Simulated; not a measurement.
CoCl tetracyanoporphyrin (C₂₄H₈ClCoN₈). The state is a singlet with charge 0. Geometry PBE-D4/def2-SVP.

```
atom   x (Å)   y (Å)   z (Å)
  N1   2.421   5.402   1.190
  C2   1.960   4.343   0.979
  C3   1.398   3.050   0.729
  C4   0.080   2.811   1.136
  C5  -0.732   3.806   1.795
  C6  -1.945   3.220   2.021
  C7  -1.852   1.880   1.496
  N8  -0.600   1.619   0.972
  C9  -2.916   0.972   1.530
 C10  -4.153   1.399   2.112
 N11  -5.165   1.749   2.593
 C12  -2.841  -0.326   1.011
 C13  -3.950  -1.249   1.040
 C14  -3.512  -2.393   0.434
 C15  -2.144  -2.146   0.047
 N16  -1.722  -0.884   0.422
 C17  -1.358  -3.092  -0.621
 C18  -1.945  -4.360  -0.936
 N19  -2.424  -5.401  -1.190
 C20  -0.033  -2.861  -1.009
 C21   0.765  -3.841  -1.705
 C22   1.981  -3.258  -1.926
 C23   1.902  -1.933  -1.361
 N24   0.673  -1.695  -0.775
 C25   2.962  -1.019  -1.408
 C26   4.177  -1.424  -2.048
 N27   5.177  -1.757  -2.566
 C28   2.891   0.274  -0.876
 C29   3.985   1.212  -0.944
 C30   3.545   2.357  -0.343
 C31   2.191   2.096   0.081
 N32   1.795   0.808  -0.225
 H33  -0.394   4.818   2.044
 H34  -2.838   3.640   2.499
 H35  -4.931  -1.029   1.475
 H36  -4.049  -3.330   0.254
 H37   0.419  -4.843  -1.980
 H38   2.866  -3.669  -2.424
 H39   4.959   1.000  -1.399
 H40   4.073   3.305  -0.189
Co41  -0.004   0.004  -0.012
Cl42  -0.713   0.742  -1.925
```

The 6-31G sets use Cartesian d functions. Single mean-field runs in def2-SVP, def2-TZVP are fitted with def2-universal-jkfit. The restricted singlet is unstable towards broken spin symmetry in Hartree–Fock (as tested in another run); at HF/6-31G this wasn't settled. At PBE-D4/def2-SVP the restricted singlet is unstable: a solution with broken spin symmetry lies lower. The restricted singlet is unstable towards broken spin symmetry at other levels; at r2SCAN-D4/def2-TZVP, B97M-V/def2-TZVP, PBE0-D4/def2-SVP this wasn't settled.

**Question.** Estimate the orbital energies around the gap (eV) with HF/6-31G, PBE-D4/def2-SVP, r2SCAN-D4/def2-TZVP, B97M-V/def2-TZVP, PBE0-D4/def2-SVP.

**Answer.** 
| orbital | HF/6-31G | PBE-D4/def2-SVP | r2SCAN-D4/def2-TZVP | B97M-V/def2-TZVP | PBE0-D4/def2-SVP |
| --- | --- | --- | --- | --- | --- |
| HOMO−13 | -13.61 | -8.35 | -8.81 | -8.98 | -10.22 |
| HOMO−12 | -13.47 | -8.17 | -8.81 | -8.98 | -10.18 |
| HOMO−11 | -12.67 | -8.17 | -8.73 | -8.66 | -9.97 |
| HOMO−10 | -12.45 | -7.92 | -8.28 | -8.21 | -9.66 |
| HOMO−9 | -11.55 | -7.92 | -8.28 | -8.21 | -9.13 |
| HOMO−8 | -11.55 | -7.67 | -8.02 | -8.20 | -9.13 |
| HOMO−7 | -11.35 | -7.33 | -7.68 | -7.97 | -8.89 |
| HOMO−6 | -11.35 | -6.84 | -7.67 | -7.62 | -8.54 |
| HOMO−5 | -11.35 | -6.84 | -7.31 | -7.31 | -8.28 |
| HOMO−4 | -11.04 | -6.79 | -7.31 | -7.31 | -8.28 |
| HOMO−3 | -10.68 | -6.53 | -6.81 | -7.04 | -7.98 |
| HOMO−2 | -10.68 | -6.43 | -6.75 | -7.04 | -7.98 |
| HOMO−1 | -8.50 | -5.98 | -6.75 | -6.73 | -7.31 |
| HOMO | -7.70 | -5.98 | -6.66 | -6.54 | -7.10 |
| LUMO | -1.65 | -5.05 | -5.21 | -5.08 | -4.13 |
| LUMO+1 | -1.65 | -4.48 | -4.64 | -4.53 | -4.10 |
| LUMO+2 | 0.70 | -4.48 | -4.64 | -4.53 | -4.10 |
| LUMO+3 | 0.95 | -4.02 | -4.08 | -3.86 | -2.73 |
| LUMO+4 | 3.10 | -3.33 | -3.39 | -3.25 | -2.59 |
| LUMO+5 | 3.15 | -1.29 | -1.29 | -1.15 | -0.32 |

Time and hardware: 5 timed runs behind this (inputs of 42 atoms) took 6 to 13 s of wall time each (median 8 s), on one NVIDIA H100 GPU, with 4 threads of AMD EPYC 7R13. Of these: PBE-D4/def2-SVP single point, 6 s; PBE0-D4/def2-SVP single point, 8 s; r2SCAN-D4/def2-TZVP single point, 11 s; B97M-V/def2-TZVP single point, 13 s. Launch command: `dft run in.yaml --threads 4 --pin off --events-out ev --progress --plain --max-ram 66560MiB --backend cuda --devices 0, --max-vram 37GiB`. Each time covers all that its run computed. The hosts and some GPUs were shared, so the times are rough. The program was a development build.
